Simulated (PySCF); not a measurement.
## C2H9GaGeO

The system: C2H9GaGeO, a small molecule; neutral, singlet. The structure, one conformer, was relaxed in the gas phase by PBE0-D3(BJ)/def2-SVP. No frequency run checks that it is a minimum.

SMILES: [CH3][Ga]([CH3])[O][GeH3]

```csv
atom,x (Å),y (Å),z (Å)
Ge1,-2.295,-0.743,-0.995
O2,-1.275,0.363,-0.071
Ga3,0.474,0.368,0.354
C4,1.515,-1.160,-0.308
C5,0.995,1.942,1.393
H6,-3.554,0.033,-1.425
H7,-2.691,-1.949,-0.114
H8,-1.539,-1.252,-2.246
H9,1.022,-2.106,-0.032
H10,1.565,-1.128,-1.408
H11,2.542,-1.170,0.086
H12,0.345,2.035,2.277
H13,0.846,2.847,0.783
H14,2.043,1.906,1.720
```

Shieldings: GIAO PBE0/pcSseg-1. Shifts are against computed references at the same level: C TMS (σ 184.4 ppm), H TMS (σ 31.27 ppm). Core levels by delta-SCF with SCAN, pcX-2 on the ionised atom and pcseg-1 elsewhere, spin-free X2C; from the vacuum level, for chosen atoms.

Task: Give the NMR and core-level values of the distinct atoms.

Result: 
```
      atoms    bonded to  σ (ppm)  δ (ppm)  core level (eV)
        Ge1    1 O + 3 H   1416.8        -                -
         O2  1 Ga + 1 Ge    248.5        -        1s 536.17
        Ga3    2 C + 1 O   1203.5        -                -
         C4   1 Ga + 3 H    188.9     -4.4        1s 289.95
         C5   1 Ga + 3 H    189.1     -4.7        1s 289.92
   H6 H7 H8         1 Ge    26.08     5.18                -
 H9 H10 H11          1 C    31.18     0.09                -
H12 H13 H14          1 C    31.18     0.08                -
```

Values are those of this one static structure, with the three H of a rotating XH3 group averaged; atoms that internal rotation interchanges would show their mean in an NMR spectrum.

Task: By CAM-B3LYP/def2-SVPD (TDDFT singlets, Tamm-Dancoff triplets, ionisation by delta-SCF), where does absorption start, and what does vertical ionisation take?

Result: The first singlet with intensity lies at 6.47 eV (f 0.117); what lies below it is dark. The lowest singlet lies at 5.76 eV (f 0.000), the strongest of the first 6 at 6.47 eV (f 0.117), the lowest triplet at 5.49 eV; vertical ionisation takes 9.63 eV.

Shieldings and excitations lack spin-orbit coupling, which matters at and next to atoms heavier than Zn.

The 3 runs behind this took 6.3 min in all, one thread each of Intel Xeon Platinum 8259CL on a shared host, launched as `OMP_NUM_THREADS=1 python cluster_run.py task.json out`.
